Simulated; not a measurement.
Ts, configuration [Rn] 5f14 6d10 7s2 7p3 7d2 (a chosen configuration; the ground configuration is not known).

Method: Dirac Kohn-Sham, BLYP, spin-unpolarised, spherical densities, point nucleus; open shells fill j = l - 1/2 first; computed with a radial shooting solver on a logarithmic mesh with Libxc functionals.

Energy parts (hartree):
| part | energy |
|---|---|
| total | -53841.9467 |
| kinetic | 85097.0544 |
| electron-nucleus | -156878.5785 |
| Hartree | 18719.4596 |
| exchange-correlation | -779.8822 |

Orbitals (lengths in bohr, moments of r in powers of bohr; r(max) is where P^2 peaks; r(90%) holds 90 % of the orbital's charge):
orbital  occ.  eigenvalue (hartree)  r(90%)    r(max)       <r>      <r^4>
1s1/2       2             -8053.844  0.0171  0.004490  0.008826  4.446e-08
2s1/2       2             -1676.772  0.0593   0.03120   0.03630  5.147e-06
2p1/2       2             -1623.636  0.0497   0.01965   0.02787  2.650e-06
2p3/2       4             -1102.308  0.0692   0.03281   0.04239  9.602e-06
3s1/2       2             -453.8732   0.146   0.09106   0.09745  0.0001902
3p1/2       2             -431.0211   0.139   0.08269   0.09002  0.0001536
3p3/2       4             -303.7398   0.174    0.1080    0.1159  0.0003872
3d3/2       4             -273.5827   0.154   0.08129   0.09854  0.0002304
3d5/2       6             -253.4740   0.162   0.08723    0.1053  0.0002870
4s1/2       2             -133.0431   0.301    0.2026    0.2096   0.003572
4p1/2       2             -122.3481   0.299    0.1974    0.2056   0.003447
4p3/2       4             -85.52639   0.364    0.2433    0.2523   0.007567
4d3/2       4             -70.70172   0.359    0.2293    0.2432   0.007041
4d5/2       6             -65.15829   0.375    0.2405    0.2550   0.008407
4f5/2       6             -45.77484   0.355    0.1952    0.2338   0.006628
4f7/2       8             -44.12028   0.362    0.2000    0.2393   0.007194
5s1/2       2             -36.56207   0.580    0.4018    0.4119    0.05010
5p1/2       2             -31.80475   0.593    0.4053    0.4182    0.05446
5p3/2       4             -20.90631   0.717    0.4898    0.5074     0.1169
5d3/2       4             -14.51967   0.763    0.5024    0.5310     0.1478
5d5/2       6             -13.05459   0.798    0.5248    0.5558     0.1772
5f5/2       6              -5.40897   0.924    0.5519    0.6205     0.3159
5f7/2       8              -5.07345   0.946    0.5635    0.6349     0.3468
6s1/2       2              -7.79677    1.15    0.7807    0.8184     0.7691
6p1/2       2              -6.00162    1.22    0.8150    0.8655     0.9848
6p3/2       4              -3.45371    1.53     1.003     1.082      2.429
6d3/2       4              -1.43846    1.90     1.150     1.308      5.773
6d5/2       6              -1.20885    2.04     1.214     1.393      7.534
7s1/2       2              -1.08929    2.63     1.666     1.847      21.04
7p1/2       2              -0.63772    3.11     1.871     2.143      40.62
7p3/2       1              -0.31681    4.27     2.483     2.911      143.9
7d3/2       2              -0.03671    9.37     4.436     5.910       3362
7d5/2       0              -0.03036    10.2     4.893     6.464       4793

The highest occupied level is 7d3/2 at -0.999 eV. Summed over all electrons, <r^2> = 154.4 bohr^2, which gives a Langevin (diamagnetic) susceptibility term of -122 x 10^-6 cm^3/mol.

The calculation behind this needed 0.34 s of wall time on one thread (processor not recorded).
